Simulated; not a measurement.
Values are calculated unless marked as measured or tabulated.
All-electron atom: Th in [Rn] 6d2 7s2. Code: a radial shooting solver on a logarithmic mesh with Libxc functionals. Model: scalar-relativistic Kohn-Sham, LDA (Slater exchange, VWN5 correlation), spin-polarised, spherical densities, point nucleus; open shells are filled with parallel spins first (spin-orbit coupling, left out, can overturn this in heavy ions); hard spherical wall at 3 bohr. Some entries of the table are withheld. Estimate them.

| orbital | occ. | eigenvalue (hartree) | r(max) (bohr) | <1/r> (bohr^-1) |
|---|---|---|---|---|
| 1s up | 1 | -4040.400 | 0.008444 | 118.2 |
| 1s down | 1 | -4040.400 | 0.008444 | 118.2 |
| 2s up | 1 | -748.2043 | 0.04994 | 27.83 |
| 2s down | 1 | -748.2008 | 0.04994 | 27.83 |
| 2p up | 3 | -625.8509 | 0.04244 | 23.48 |
| 2p down | 3 | -625.8478 | 0.04244 | 23.48 |
| 3s up | 1 | -186.5493 | 0.1412 | 10.27 |
| 3s down | 1 | -186.5474 | 0.1412 | 10.27 |
| 3p up | 3 | -152.4110 | 0.1435 | 9.040 |
| 3p down | 3 | -152.4090 | 0.1435 | 9.040 |
| 3d up | 5 | -121.8255 | 0.1171 | 8.411 |
| 3d down | 5 | -121.8227 | 0.1171 | 8.411 |
| 4s up | 1 | -45.93186 | 0.3149 | 4.472 |
| 4s down | 1 | -45.92847 | 0.3149 | 4.472 |
| 4p up | 3 | -34.77744 | 0.3358 | 3.950 |
| 4p down | 3 | -34.77403 | 0.3358 | 3.950 |
| 4d up | 5 | -23.23222 | 0.3392 | 3.567 |
| 4d down | 5 | -23.22830 | 0.3393 | 3.567 |
| 4f up | 7 | -10.86079 | 0.2961 | 3.217 |
| 4f down | 7 | -10.85665 | 0.2961 | 3.218 |
| 5s up | 1 | -9.22757 | 0.6600 | 1.993 |
| 5s down | 1 | -9.21725 | 0.6600 | 1.993 |
| 5p up | 3 | -5.84051 | 0.7343 | 1.716 |
| 5p down | 3 | -5.83035 | 0.7343 | 1.716 |
| 5d up | 5 | -2.22746 | 0.8403 | 1.397 |
| 5d down | 5 | -2.21630 | 0.8404 | 1.398 |
| 6s up | 1 | -0.76801 | 1.443 | 0.8475 |
| 6s down | 1 | -0.73656 | 1.437 | 0.8522 |
| 6p up | 3 | 0.08491 | 1.693 | 0.7427 |
| 6p down | 3 | 0.12528 | 1.686 | 0.7461 |
| 6d up | 2 | 1.16607 | (1) | 0.6962 |
| 6d down | 0 | 1.21150 | (2) | 0.6966 |
| 7s up | 1 | 2.05164 | 2.298 | 0.7640 |
| 7s down | 1 | 2.08597 | 2.297 | 0.7614 |
| 7p up | 0 | 2.96891 | 2.382 | 0.7937 |
| 7p down | 0 | 2.99960 | 2.381 | 0.7925 |
| 7d up | 0 | 4.33954 | 2.463 | 0.8362 |
| 7d down | 0 | 4.36944 | 2.463 | 0.8366 |

Answer. 
(1) 6d up r(max) (bohr): 1.987
(2) 6d down r(max) (bohr): 1.985

Time and hardware: the calculation behind this took 0.34 s on one thread (processor not recorded).
